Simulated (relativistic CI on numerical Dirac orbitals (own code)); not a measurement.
## Pa³⁺ (5f2) in a crystal field

Calculated by Dirac-Coulomb-Breit CI, orbitals from a KLI potential per configuration, QED by a radiative potential, valence Slater integrals scaled by 0.7, one configuration in a parametric crystal field (own radial code).

Field parameters in Wybourne normalisation; cubic f-shell fields have B⁴₄ = √(5/14) B⁴₀ and B⁶₄ = −√(7/2) B⁶₀. The field is a parameter set, without covalency.

S and J are read from ⟨S²⟩ = S(S + 1) and ⟨J²⟩ = J(J + 1) of each level; they are not fictitious spins.

Oh, B40 = 1650, B60 = 1560 cm⁻¹, the lowest 16 levels:

```csv
E (cm⁻¹),Degeneracy,Irrep,S,J
0.0,1,A1,0.96,4.00
405,3,T1,0.93,4.03
722,3,T2,0.95,3.99
805,2,E,0.90,4.00
3761,2,E,0.97,3.62
4477,3,T2,0.93,2.38
4622,3,T1,1.00,4.98
5025,3,T2,1.00,4.90
5052,3,T1,1.00,4.96
5640,2,E,0.97,3.95
7215,3,T2,0.96,3.94
7256,2,E,0.58,4.05
7267,1,A1,0.74,4.34
7333,3,T1,0.71,4.15
7595,3,T1,0.91,3.49
7787,1,A2,1.00,3.36
```

D3d, B20 = 6140, B40 = 1230, B43 = 900, B60 = 1830, B63 = 200, B66 = 1720 cm⁻¹, the lowest 10 levels:

| E (cm⁻¹) | Degeneracy | Irrep | S | J |
| --- | --- | --- | --- | --- |
| 0.0 | 2 | E | 0.95 | 4.00 |
| 1190 | 1 | A1 | 0.96 | 3.99 |
| 1414 | 1 | A2 | 0.94 | 4.05 |
| 1991 | 2 | E | 0.92 | 3.78 |
| 1996 | 1 | A1 | 0.91 | 3.67 |
| 2217 | 2 | E | 0.91 | 3.94 |
| 4145 | 2 | E | 1.00 | 4.94 |
| 5257 | 2 | E | 0.99 | 4.95 |
| 5438 | 1 | A1 | 0.93 | 2.69 |
| 5919 | 2 | E | 0.95 | 3.14 |

Oh, B40 = 5750, B60 = 560 cm⁻¹, the lowest 16 levels:

| E (cm⁻¹) | Degeneracy | Irrep | S | J |
| --- | --- | --- | --- | --- |
| 0.0 | 1 | A1 | 0.93 | 3.99 |
| 628 | 3 | T1 | 0.93 | 4.02 |
| 900 | 2 | E | 0.93 | 3.94 |
| 1847 | 3 | T2 | 0.95 | 3.92 |
| 4426 | 3 | T2 | 0.96 | 3.87 |
| 4589 | 2 | E | 0.97 | 3.53 |
| 4759 | 3 | T1 | 0.99 | 4.96 |
| 5606 | 3 | T1 | 0.97 | 4.72 |
| 5755 | 3 | T2 | 0.95 | 3.78 |
| 6261 | 2 | E | 0.92 | 3.97 |
| 6659 | 1 | A1 | 0.64 | 4.28 |
| 7392 | 3 | T1 | 0.74 | 4.42 |
| 7716 | 3 | T2 | 0.92 | 3.99 |
| 7806 | 2 | E | 0.79 | 4.81 |
| 8130 | 1 | A2 | 1.00 | 3.89 |
| 8381 | 3 | T1 | 0.93 | 3.44 |

D3h, B20 = 2950, B40 = -150, B60 = -640, B66 = 170 cm⁻¹, the lowest 16 levels:

```csv
E (cm⁻¹),Degeneracy,S,J
0.0,2,0.94,4.00
590,1,0.93,4.00
616,1,0.93,4.00
913,2,0.93,3.98
1162,2,0.92,3.95
1234,1,0.92,3.92
4155,2,1.00,4.99
4490,1,0.93,2.14
4627,2,0.94,2.22
4728,2,1.00,4.98
5022,1,1.00,4.97
5030,2,0.94,2.23
5039,1,1.00,4.98
5271,2,1.00,4.85
5447,2,1.00,4.82
5478,1,1.00,4.84
```

D3d, B20 = -2590, B40 = -2400, B43 = -4900, B60 = -240, B63 = 1450, B66 = 10 cm⁻¹, the lowest 16 levels:

| E (cm⁻¹) | Degeneracy | Irrep | S | J |
| --- | --- | --- | --- | --- |
| 0.0 | 1 | A1 | 0.90 | 3.98 |
| 255 | 2 | E | 0.94 | 3.96 |
| 602 | 2 | E | 0.94 | 3.95 |
| 897 | 1 | A2 | 0.93 | 4.01 |
| 1582 | 1 | A1 | 0.95 | 3.94 |
| 2303 | 2 | E | 0.93 | 3.99 |
| 4123 | 2 | E | 0.97 | 4.03 |
| 4182 | 1 | A1 | 0.98 | 4.08 |
| 4447 | 1 | A2 | 0.99 | 4.90 |
| 4547 | 2 | E | 0.99 | 4.73 |
| 5061 | 2 | E | 0.96 | 3.11 |
| 5368 | 1 | A2 | 0.99 | 4.86 |
| 5488 | 2 | E | 0.96 | 4.42 |
| 5848 | 2 | E | 0.94 | 3.78 |
| 6274 | 1 | A1 | 0.90 | 3.67 |
| 6296 | 2 | E | 0.92 | 4.57 |

The next free-ion level lies 3899 cm⁻¹ above the lowest; the field splits the ground level into components whose J stays near 4 as long as their spread is small against that gap.

Levels of this model without a field, named by their leading LS term (the scale mimics covalency, so terms lie below those of the real free ion): ³H4 0, ³F2 3899, ³H5 4251, ¹G4 6846, ³F3 6999, ³H6 8068, ³F4 11926, ¹D2 14042 cm⁻¹.
